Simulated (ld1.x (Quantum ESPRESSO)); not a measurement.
**What one change does to a pseudopotential (At, TM)**

* Element: astatine (At)
* Generator: ld1.x (Quantum ESPRESSO) 7.5
* Type: norm-conserving Troullier–Martins (Kleinman–Bylander form)
* Functional: PBE
* Relativity: scalar-relativistic
* Frozen core: [Xe] 4f14 5d10
* Valence charge: 7
* Reference configuration: 6s2 6p5
* Partial waves: 6p (bound): rc 2.30 bohr; 6d channel at 0.15 Ry: rc 2.30 bohr; 6s (bound): rc 1.60 bohr
* Local potential: the s channel
* Core correction: a·sin(br)/r model core, default radius (core density twice the valence density)

Change: local potential the d channel.

Cutoffs: the cutoffs (Ry, on a coarse ladder) from which the occupation-weighted sum of valence levels, in a spherical-Bessel basis at the reference potential, stays within 10 and 1 mRy of its value at 400 Ry; they do not see the model core or the augmentation charge, which bear on the density cutoff. Errors are all-electron minus pseudo energies relative to the spin-unpolarised reference configuration.

Task: How do hardness, ghosts and transferability respond?

Result: The potential gets neither clearly harder nor softer (35 Ry and 70 Ry → 35 Ry and 70 Ry); the bound ghosts move from d to p, s; of the 7 tests that both files solve, the error grows in 6 and shrinks in 1 by more than 15 % and 0.3 meV (median size 28.8 → 41.2 meV). In the separable form a ghost depends on how the local part lies against the semilocal potential of the channel, so the choice of the local part can create or remove one.

| quantity | base | changed |
| --- | --- | --- |
| cutoff, loose | 35 Ry | 35 Ry |
| cutoff, tight | 70 Ry | 70 Ry |
| loose cutoff by channel (10 mRy a level) | p 12 Ry, s 30 Ry | s 30 Ry, p 15 Ry |
| bound ghosts | d | s, p |
| error for 6s2 6p4, meV [ΔE 10.48 eV] | -7.9 | -19 |
| error for 6s2 6p3, meV [ΔE 29.19 eV] | -37 | -86 |
| error for 6s2 6p2, meV [ΔE 56.81 eV] | -117 | -227 |
| error for 6s2 6p4.5, meV [ΔE 4.27 eV] | -2.6 | -4.9 |
| error for 6s2 6p1, meV [ΔE 93.93 eV] | -296 | -456 |
| error for 6s1 6p6, meV [ΔE 12.87 eV] | -29 | -41 |
| error for 6s2 6p5.3, meV [ΔE -1.68 eV] | +0.7 | +0.1 |
| s: phases at 2.49 bohr within 0.05 rad from the reference energy up to (Ry; the scan ends near 5) | 2.1 | 2.2 |
| p: phases at 2.49 bohr within 0.05 rad from the reference energy up to (Ry; the scan ends near 5) | 3.5 | 3.4 |
| d: phases at 2.49 bohr within 0.05 rad from the reference energy up to (Ry; the scan ends near 5) | 0.8 | 0.7 |

 A true bound ghost makes a file unfit for plane-wave use even where its test errors are small: the radial tests pick states by their node count and pass the ghost by.

Cost: two timed runs behind this needed 1.6 s of wall time each, on one thread (processor not recorded).
